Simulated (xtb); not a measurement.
C3H9SiTe, charge +1, singlet, geometry from GFN2-xTB (a state made from the parent by changing its charge), atoms displaced at random by about 0.02 Å a coordinate. Base run: GFN1-xTB (xtb).

The xtb input:
```
$ xtb mol.xyz --gfn 1 --chrg 1 --opt --json

# file mol.xyz
14

C     -0.83956039     1.54173746    -1.92680029
Si    -0.43130919    -0.22714963    -1.28491425
C      1.06962348    -1.08922390    -2.08202240
C     -1.97791702    -1.34043313    -0.97903832
Te     0.44265567     0.22671965     1.19019564
H     -1.19543063     1.48360779    -2.91183976
H     -1.62527719     2.00819324    -1.33450166
H      0.06081941     2.14150125    -1.89786242
H      1.91732979    -0.44684477    -2.11284075
H      1.30917833    -2.00271110    -1.58014839
H      0.85026801    -1.34462700    -3.13956662
H     -2.43601286    -1.62585999    -1.95527202
H     -1.70539713    -2.30375910    -0.45614773
H     -2.67104964    -0.86312038    -0.38568568
```

Variants of this job, named by their change:

```csv
change,ΔE vs base (mEh),optimiser steps
base,0.000,8
engine = lbfgs,0.000,-
opt level = sloppy,0.002,7
opt level = crude,0.157,5
alpb = hexane,[?],8
engine = inertial,0.019,-
opt level = lax,0.000,8
opt level = loose,0.000,8
opt level = vtight,0.000,10
alpb = dmso,[?],8
```

**Question.** Some entries are withheld; supply them.

**Answer.** 
- alpb = hexane, ΔE vs base (mEh): -42.208
- alpb = dmso, ΔE vs base (mEh): -72.145
